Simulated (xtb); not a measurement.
xtb input (GFN2-xTB):

```bash
xtb mol.xyz --gfn 2 --ohess tight --chrg 0 --uhf 1
```
mol.xyz:
```
4

C      1.62975130    -0.01012015    -0.27323131
C      0.42512388     0.11780201    -0.11134668
O     -0.88175070     0.26155271    -0.02227152
H     -1.26945470    -0.46239578     0.45333026
```

Output:

```
           -------------------------------------------------
          |                Calculation Setup                |
           -------------------------------------------------

           -------------------------------------------------
          |                 G F N 2 - x T B                 |
           -------------------------------------------------

        Reference                      10.1021/acs.jctc.8b01176
      * Hamiltonian:
        H0-scaling (s, p, d)           1.850000    2.230000    2.230000
        zeta-weighting                 0.500000
      * Dispersion:
        s8                             2.700000
        a1                             0.520000
        a2                             5.000000
        s9                             5.000000
      * Repulsion:
        kExp                           1.500000    1.000000
        rExp                           1.000000
      * Coulomb:
        alpha                          2.000000
        third order                    shell-resolved
        anisotropic                    true
        a3                             3.000000
        a5                             4.000000
        cn-shift                       1.200000
        cn-exp                         4.000000
        max-rad                        5.000000

          ...................................................
          :                      SETUP                      :
          :.................................................:
          :  # basis functions                  13          :
          :  # atomic orbitals                  13          :
          :  # shells                            7          :
          :  # electrons                        15          :
          :  max. iterations                   250          :
          :  Hamiltonian                  GFN2-xTB          :
          :  restarted?                      false          :
          :  GBSA solvation                  false          :
          :  PC potential                    false          :
          :  electronic temp.          300.0000000     K    :
          :  accuracy                    1.0000000          :
          :  -> integral cutoff          0.2500000E+02      :
          :  -> integral neglect         0.1000000E-07      :
          :  -> SCF convergence          0.1000000E-05 Eh   :
          :  -> wf. convergence          0.1000000E-03 e    :
          :  Broyden damping             0.4000000          :
          :  net charge                          0          :
          :  unpaired electrons                  1          :
          ...................................................

 iter      E             dE          RMSdq      gap      omega  full diag
   1     -8.7210350 -0.872104E+01  0.945E+00    6.40       0.0  T
   2     -8.5918713  0.129164E+00  0.771E+00    5.74       1.0  T
   3     -8.6729412 -0.810699E-01  0.632E+00    6.58       1.0  T
   4     -8.7769779 -0.104037E+00  0.176E+00    6.31       1.0  T
   5     -8.7765871  0.390843E-03  0.182E+00    6.29       1.0  T
   6     -8.7766325 -0.453972E-04  0.212E+00    6.30       1.0  T
[...]
molecular quadrupole (traceless):
                xx          xy          yy          xz          yz          zz
 q only:       -0.517       1.483       0.304      -0.632      -0.361       0.212
  q+dip:       -0.262       2.207       0.258      -0.780      -0.517       0.004
   full:       -1.365       2.851       0.837      -0.136      -0.491       0.528

           -------------------------------------------------
          |                Geometry Summary                 |
           -------------------------------------------------

      molecular mass/u    :       41.0288175
   center of mass at/Å    :        0.2276703       0.1220381      -0.1153317
  moments of inertia/u·Å² :        0.1265283E+01   0.4516108E+02   0.4543419E+02
rotational constants/cm⁻¹ :        0.1332321E+02   0.3732779E+00   0.3710340E+00

 * 3 selected distances

     #   Z          #   Z                                           value/Å
     1   6 C        2   6 C                                       1.2260743
     2   6 C        3   8 O                                       1.2983588 (max)
     3   8 O        4   1 H                                       0.9676403 (min)

 * 3 distinct bonds (by element types)

   Z      Z             #   av. dist./Å        max./Å        min./Å
   6 C    6 C           1     1.2260743     1.2260743     1.2260743
   1 H    8 O           1     0.9676403     0.9676403     0.9676403
   6 C    8 O           1     1.2983588     1.2983588     1.2983588

           -------------------------------------------------
          |               Frequency Printout                |
           -------------------------------------------------
 projected vibrational frequencies (cm⁻¹)
eigval :       -0.00    -0.00    -0.00    -0.00     0.00     0.00
eigval :      408.01   449.88  1107.50  1126.90  1914.74  3427.53
 reduced masses (amu)
   1:  6.74   2: 13.54   3: 13.40   4: 12.28   5: 12.01   6: 14.30   7:  7.31   8: 12.64
   9:  2.86  10: 14.09  11: 12.04  12:  1.86
 IR intensities (km·mol⁻¹)
   1: 93.50   2: 28.42   3:  0.71   4:  3.05   5:  3.80   6:  0.37   7: 83.49   8: 11.57
   9:236.76  10: 50.13  11:******  12: 42.95
 Raman intensities (Ä⁴*amu⁻¹)
   1:  0.00   2:  0.00   3:  0.00   4:  0.00   5:  0.00   6:  0.00   7:  0.00   8:  0.00
   9:  0.00  10:  0.00  11:  0.00  12:  0.00
 output can be read by thermo (or use thermo option).
 writing <g98.out> molden fake output.
 recommended (thermochemical) frequency scaling factor: 1.0
           -------------------------------------------------
          |             Thermodynamic Functions             |
           -------------------------------------------------

c1  symmetry found (for desy threshold:  0.10E+00) used in thermo

          ...................................................
          :                      SETUP                      :
          :.................................................:
          :  # frequencies                           6      :
          :  # imaginary freq.                       0      :
          :  linear?                             false      :
          :  only rotor calc.                    false      :
          :  symmetry                               c1      :
          :  rotational number                       1      :
          :  scaling factor                  1.0000000      :
          :  rotor cutoff                   50.0000000 cm⁻¹ :
          :  imag. cutoff                  -20.0000000 cm⁻¹ :
          :.................................................:

    mode    ω/cm⁻¹     T·S(HO)/kcal·mol⁻¹    T·S(FR)/kcal·mol⁻¹   T·S(vib)
   ------------------------------------------------------------------------
Note: The following floating-point exceptions are signalling: IEEE_DENORMAL
normal termination of xtb
   ------------------------------------------------------------------------

   temp. (K)  partition function   enthalpy   heat capacity  entropy
                                   cal/mol     cal/K/mol   cal/K/mol   J/K/mol
 298.15  VIB   1.32                  384.702      3.362      1.848
         ROT  0.389E+04              888.752      2.981     19.409
         INT  0.515E+04             1273.454      6.343     21.257
         TR   0.254E+27             1481.254      4.968     37.046
         TOT                        2754.7078    11.3108    58.3031   243.9401

       T/K    H(0)-H(T)+PV         H(T)/Eh          T*S/Eh         G(T)/Eh
   ------------------------------------------------------------------------
    298.15    0.438991E-02    0.236052E-01    0.277017E-01   -0.409645E-02
   ------------------------------------------------------------------------

         :::::::::::::::::::::::::::::::::::::::::::::::::::::
         ::                  THERMODYNAMIC                  ::
         :::::::::::::::::::::::::::::::::::::::::::::::::::::
         :: total free energy          -8.655749320320 Eh   ::
         ::.................................................::
         :: total energy               -8.651652871077 Eh   ::
         :: zero point energy           0.019215320401 Eh   ::
         :: G(RRHO) w/o ZPVE           -0.023311769644 Eh   ::
         :: G(RRHO) contrib.           -0.004096449242 Eh   ::
         :::::::::::::::::::::::::::::::::::::::::::::::::::::

optimized geometry written to: xtbopt.xyz

           -------------------------------------------------
          | TOTAL ENERGY               -8.651652871077 Eh   |
          | TOTAL ENTHALPY             -8.628047644373 Eh   |
          | TOTAL FREE ENERGY          -8.655749320320 Eh   |
          | GRADIENT NORM               0.000322726821 Eh/α |
          | HOMO-LUMO GAP               5.746614998575 eV   |
           -------------------------------------------------

------------------------------------------------------------------------
------------------------------------------------------------------------
 total:
 SCF:
 ANC optimizer:
 analytical hessian:
```
